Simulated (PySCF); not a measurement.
C₁₀H₁₆.
Atom-mapped SMILES: `[CH2:1]1[CH2:2][CH:3]([C@:4]23[CH2:5][CH2:6][C@H:7]([CH2:8]2)[CH2:9]3)[CH2:10]1` (hydrogens: H11, H12 on C1; H13, H14 on C2; H15 on C3; H16, H17 on C5; H18, H19 on C6; H20 on C7; H21, H22 on C8; H23, H24 on C9; H25, H26 on C10)

Structure optimised with GFN2-xTB, isolated species.

**Question.** List the bond lengths, angles and torsions at this level.

**Answer.** 
```tsv
bond	length (pm)	order
C1–C2, C1–C10	153.5	single
C2–C3, C3–C10	154.2	single
C3–C4	150.8	single
C4–C5	153.6	single
C5–C6	154.4	single
C6–C7	152.9	single
C7–C8, C7–C9	153.5	single
C4–C8, C4–C9	154.3	single
C1–H11	108.8	single
C1–H12	108.8	single
C2–H13, C10–H26	108.8	single
C2–H14, C10–H25	108.7	single
C3–H15	109.3	single
C5–H16, C5–H17	109.0	single
C6–H18, C6–H19	109.0	single
C7–H20	108.7	single
C8–H21, C9–H24	108.7	single
C8–H22, C9–H23	108.8	single
```

Bonds in one row agree within 1 pm and their mean is given. Orders are formal, as drawn. A selection of angles:
```tsv
angle	degrees
C2–C1–C10	89.7
C1–C2–C3	89.6
C2–C3–C4	116.8
C2–C3–C10	89.2
C3–C4–C5	116.6
C3–C4–C8	123.8
C3–C4–C9	121.9
C5–C4–C8	100.9
C8–C4–C9	86.4
C4–C5–C6	99.4
C5–C6–C7	98.9
C6–C7–C8	101.7
C8–C7–C9	86.9
C4–C8–C7	82.5
```

Torsions: C10–C1–C2–C3 -10° (synperiplanar); C1–C2–C3–C4 132° (anticlinal); C2–C3–C4–C5 69° (synclinal); C3–C4–C5–C6 179° (antiperiplanar); C4–C5–C6–C7 0° (synperiplanar); C5–C6–C7–C8 45° (synclinal); C6–C7–C8–C4 -67° (synclinal); C6–C7–C9–C4 67° (synclinal); C2–C3–C10–C1 -10° (synperiplanar); C2–C1–C10–C3 10° (synperiplanar); C3–C4–C8–C7 -161° (antiperiplanar); C3–C4–C9–C7 162° (antiperiplanar).

Of the pairs four or more bonds apart, H21···H25 is among the closest relative to their van der Waals radii: 2.27 Å, 95 % of the sum of Bondi's values. The C–C distances run from 1.508 Å (C3–C4, drawn single) to 1.544 Å (C5–C6, drawn single), a spread of 0.036 Å. The 5-membered ring C4–C5–C6–C7–C8 has internal angles of 82.5° to 101.7° (sum 483°, against 540° for a flat polygon); it is puckered, 0.33 Å rms from its mean plane, widest ring torsion 67°. The 5-membered ring C4–C5–C6–C7–C9 has internal angles of 82.6° to 101.7°; it is puckered, 0.32 Å rms from its mean plane, widest ring torsion 67°. The 4-membered ring C1–C2–C3–C10 has internal angles of 89.2° to 89.7°; it is slightly puckered (a soft mode that the optimisation may not have finished), 0.07 Å rms from its mean plane, widest ring torsion 10°. The 4-membered ring C4–C8–C7–C9 has internal angles of 82.5° to 86.9° (sum 339°, against 360° for a flat polygon); it is puckered, 0.24 Å rms from its mean plane, widest ring torsion 34°.

Point group: C1 (no symmetry element, even within 0.4 Å). Whether it is a minimum is left open (no frequencies). One conformer, not necessarily the lowest.

All values are computed, not measured.

Cost: the PBE0/pcSseg-1 NMR shielding run behind this (26 atoms in its input) took 64 s (wall time) on one thread (processor not recorded).
